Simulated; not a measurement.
Reactions of C$_{3}$H$_{9}$As, SMILES `CC[AsH]C`.

Isolated molecules relaxed with PBE0-D4/def2-TZVP; ΔE leaves out vibrations. CCSD(T)/CBS is the MP2 limit (def2-TZVPP, def2-QZVPP) plus CCSD(T) − MP2 in def2-TZVPP, frozen cores. This one scheme is used for every species. Functionals use def2-TZVPP. For As, Ga outer-core shells are correlated without core-valence functions, which leaves a few kJ/mol of doubt a bond. Scalar relativity is left out up to krypton. Each species was taken in one conformer, which may not be the lowest.

```json
{"reaction": "`CC[AsH]C` + `[CH3][GaH][B]1CC1` → `C[AsH]B1CC1` + `C[CH2][GaH][CH3]`", "ωB97X-V (kcal/mol)": "-5.7", "PBE0-D4 (kcal/mol)": "-6.2"}
{"reaction": "`CC[AsH]C` + `[AlH3]` → `C[AsH][AlH2]` + ethane", "ωB97X-V (kcal/mol)": "-19.2", "PBE0-D4 (kcal/mol)": "-21.6"}
{"reaction": "`CC[AsH]C` + CH₄ → `C[AsH]C` + ethane", "ωB97X-V (kcal/mol)": "0.6", "PBE0-D4 (kcal/mol)": "0.8"}
{"reaction": "`CC[AsH]C` + `C#CS` → `C#CSC` + `C[AsH]C`", "ωB97X-V (kcal/mol)": "-1.8", "PBE0-D4 (kcal/mol)": "-2.1"}
{"reaction": "`CC[AsH]C` + `C[SiH3]` → `C[AsH]C[SiH3]` + ethane", "ωB97X-V (kcal/mol)": "-0.6", "PBE0-D4 (kcal/mol)": "-0.8"}
{"reaction": "`CC[AsH]C` → trimethylarsine", "ωB97X-V (kcal/mol)": "-6.2", "PBE0-D4 (kcal/mol)": "-6.1"}
```

(1) Give the CCSD(T)/CBS values in the same order. (Estimate.)

Largest T1 diagnostic: 0.013, for `C#CS`.

Results:

(1) The program gave: -6.2, -19.8, 1.3, -1.3, -0.7, -6.5 kcal/mol.

Wall-clock times of runs on species here (4 to 13 atoms): PBE0-D4/def2-TZVPP single point (14 runs), 0.25 to 6 s each on 2 to 4 threads, plus one NVIDIA H100 GPU for one of the runs; PBE0-D4/def2-TZVP vibrational analysis (13 runs), 1.7 s to 4 min each on 2 to 4 threads. They ran on various AMD EPYC, Arm Neoverse and Intel Xeon processors (where recorded). Some hosts and some GPUs were shared with other jobs. The program was a development build.
